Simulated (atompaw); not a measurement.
# Plane-wave convergence, PAW (atompaw) potential for V (Z = 23)

vanadium, PAW, made with atompaw 4.2.0.5 (PBE, non-relativistic). Core [Ne], reference 3s2 3p6 3d3 4s0 4p0 (charge +2). Waves: 3s (bound); 4s (bound, empty); 3p (bound); 4p (bound, empty); 3d (bound); 3d channel at -1.05 Ry. Local part: ultrasoft scheme with l = 3 at 0 Ry, radius 1.50 bohr. Core correction: smooth core density matched at 1.35 bohr. Augmentation charge: besselshape compensation charge, radius 1.74 bohr; PAW radius 2.15 bohr; waves and projectors: bloechl.

The pseudo-atom Hamiltonian at the reference potential is diagonalised in spherical Bessel functions j_l(qr) that vanish at 20 bohr, with q² up to the cutoff. All-electron valence levels (Ry): 3s -6.2947, 4s -1.2971, 3p -4.4380, 4p -0.9499, 3d -1.5766.

How do the lowest levels (Ry) of each channel move with the cutoff, and are there ghosts?

```json
{"cutoff (Ry)": "8", "s #1": "-5.1814", "s #2": "-1.2014", "p #1": "-3.1649", "p #2": "-0.7677", "p #3": "-0.3445", "d #1": "-0.8834", "f #1": "-0.2821", "Σ f·Δε (mRy)": "11945.3"}
{"cutoff (Ry)": "12", "s #1": "-5.8432", "s #2": "-1.2618", "p #1": "-3.7551", "p #2": "-0.8416", "p #3": "-0.3665", "d #1": "-1.1034", "f #1": "-0.2824", "Σ f·Δε (mRy)": "6420.3"}
{"cutoff (Ry)": "15", "s #1": "-6.0283", "s #2": "-1.2755", "p #1": "-4.0491", "p #2": "-0.8810", "p #3": "-0.3783", "d #1": "-1.2182", "f #1": "-0.2825", "Σ f·Δε (mRy)": "3941.4"}
{"cutoff (Ry)": "21", "s #1": "-6.2360", "s #2": "-1.2908", "p #1": "-4.2800", "p #2": "-0.9167", "p #3": "-0.3891", "d #1": "-1.4362", "f #1": "-0.2825", "Σ f·Δε (mRy)": "1487.0"}
{"cutoff (Ry)": "25", "s #1": "-6.2651", "s #2": "-1.2935", "p #1": "-4.3673", "p #2": "-0.9329", "p #3": "-0.3941", "d #1": "-1.4883", "f #1": "-0.2826", "Σ f·Δε (mRy)": "748.8"}
{"cutoff (Ry)": "35", "s #1": "-6.2917", "s #2": "-1.2967", "p #1": "-4.4280", "p #2": "-0.9468", "p #3": "-0.3985", "d #1": "-1.5602", "f #1": "-0.2826", "Σ f·Δε (mRy)": "115.5"}
{"cutoff (Ry)": "45", "s #1": "-6.2943", "s #2": "-1.2971", "p #1": "-4.4366", "p #2": "-0.9494", "p #3": "-0.3993", "d #1": "-1.5737", "f #1": "-0.2826", "Σ f·Δε (mRy)": "18.4"}
{"cutoff (Ry)": "50", "s #1": "-6.2946", "s #2": "-1.2971", "p #1": "-4.4374", "p #2": "-0.9497", "p #3": "-0.3994", "d #1": "-1.5757", "f #1": "-0.2826", "Σ f·Δε (mRy)": "6.9"}
{"cutoff (Ry)": "60", "s #1": "-6.2947", "s #2": "-1.2971", "p #1": "-4.4379", "p #2": "-0.9499", "p #3": "-0.3995", "d #1": "-1.5764", "f #1": "-0.2826", "Σ f·Δε (mRy)": "1.4"}
{"cutoff (Ry)": "70", "s #1": "-6.2947", "s #2": "-1.2971", "p #1": "-4.4380", "p #2": "-0.9499", "p #3": "-0.3995", "d #1": "-1.5766", "f #1": "-0.2826", "Σ f·Δε (mRy)": "0.3"}
{"cutoff (Ry)": "90", "s #1": "-6.2947", "s #2": "-1.2971", "p #1": "-4.4380", "p #2": "-0.9499", "p #3": "-0.3995", "d #1": "-1.5766", "f #1": "-0.2826", "Σ f·Δε (mRy)": "0.0"}
{"cutoff (Ry)": "400", "s #1": "-6.2947", "s #2": "-1.2971", "p #1": "-4.4380", "p #2": "-0.9499", "p #3": "-0.3995", "d #1": "-1.5766", "f #1": "-0.2826", "Σ f·Δε (mRy)": "0.0"}
```

Result: no extra level below or beside the all-electron valence levels (s, p, d, f tested); 10 mRy is reached at 50 Ry and 1 mRy at 70 Ry.

The atompaw run behind this took 0.66 s on one thread (processor not recorded).
